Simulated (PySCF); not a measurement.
PySCF was given this input:
```python
from pyscf import gto, scf, dft

mol = gto.M(
    atom='''
C     0.00000000    0.00000000    0.00000000
H    -0.00000000   -0.00000000   -1.11194657
H     0.00000000    0.00000000    1.11194657
''',
    basis='aug-pcseg-1',
    charge=1,
    spin=1,
    verbose=4,
)

mf = dft.UKS(mol)
mf.xc = 'm062x'
mf = mf.density_fit(auxbasis='def2-universal-jkfit')
mf.kernel()
```

Task: Give the <S^2> at the level DF-M062X/aug-pcseg-1 (PySCF).

Result: 0.755

Task: Give the total energy at the level DF-M062X/aug-pcseg-1.

Result: -38.737888 Ha

Task: Estimate the HOMO energy that DF-M062X/aug-pcseg-1 returns for this input.

Result: -18.74 eV

Task: Estimate the Mulliken (on the basis functions themselves) charges in atom order that DF-M062X/aug-pcseg-1 returns for this input.

Result: C1 0.06, H2 0.47, H3 0.47

Task: Give the nuclear repulsion energy at the level DF-M062X/aug-pcseg-1.

Result: 5.9488 Eh

These values belong to CH2+ held linear, while the ion's equilibrium structure is bent, and to the state on which the SCF converged, which isn't shown to be the lowest.
